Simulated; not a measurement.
Minus the highest occupied eigenvalue as an estimate of the ionisation energy, I to I19+. The LB94 potential has the -1/r tail that LDA and GGA lack but no energy functional. Calculated with a radial shooting solver on a logarithmic mesh with Libxc functionals: non-relativistic Kohn-Sham, LB94 model potential, spin-polarised, spherical densities, point nucleus; open shells are filled with parallel spins first (spin-orbit coupling, left out, can overturn this in heavy ions); relativity is left out, which matters for an element this heavy.

| species | configuration | HOMO | -e(HOMO) (eV) | <r> (bohr) | IE, NIST (eV) | kind |
|---|---|---|---|---|---|---|
| I | [Kr] 4d10 5s2 5p5 | 5p down | 11.446 | 2.44 | 10.451 | exp. |
| I+ | [Kr] 4d10 5s2 5p4 | 5p down | 20.252 | 2.29 | 19.131 | exp. |
| I2+ | [Kr] 4d10 5s2 5p3 | 5p up | 30.292 | 2.21 | 29.57 | exp. |
| I3+ | [Kr] 4d10 5s2 5p2 | 5p up | 40.553 | 2.11 | 40.36 | exp. |
| I4+ | [Kr] 4d10 5s2 5p1 | 5p up | 51.529 | 2.02 | 51.52 | exp. |
| I5+ | [Kr] 4d10 5s2 | 5s | 75.328 | 1.77 | 74.4 | semi-emp. |
| I6+ | [Kr] 4d10 5s1 | 5s up | 88.689 | 1.72 | 87.6 | semi-emp. |
| I7+ | [Kr] 4d10 | 4d | 152.53 | 0.895 | 150.8 | exp. |
| I8+ | [Kr] 4d9 | 4d down | 176.00 | 0.876 | 171 | theory |
| I9+ | [Kr] 4d8 | 4d down | 200.29 | 0.858 | 197 | theory |
| I10+ | [Kr] 4d7 | 4d down | 225.38 | 0.840 | 221 | theory |
| I11+ | [Kr] 4d6 | 4d down | 251.26 | 0.824 | 247 | theory |
| I12+ | [Kr] 4d5 | 4d up | 281.40 | 0.811 | 279 | theory |
| I13+ | [Kr] 4d4 | 4d up | 308.83 | 0.796 | 307 | theory |
| I14+ | [Kr] 4d3 | 4d up | 336.96 | 0.782 | 335 | theory |
| I15+ | [Kr] 4d2 | 4d up | 365.79 | 0.769 | 365 | theory |
| I16+ | [Kr] 4d1 | 4d up | 395.31 | 0.756 | 393 | theory |
| I17+ | [Kr] | 4p | 504.21 | 0.721 | 505 | theory |
| I18+ | [Ar] 3d10 4s2 4p5 | 4p down | 535.78 | 0.712 | 535 | theory |
| I19+ | [Ar] 3d10 4s2 4p4 | 4p down | 567.92 | 0.703 | 569 | theory |

Reference values: NIST Atomic Spectra Database (exp. = measured, semi-emp. = semi-empirical, theory = theoretical value adopted there). Relativity is left out here, which matters for elements this heavy. Open shells are spherical and high-spin; term and fine-structure splittings are not resolved.

Time and hardware: 20 timed runs behind this took 0.15 to 3.9 s of wall time each (median 0.17 s), on one thread (processor not recorded).
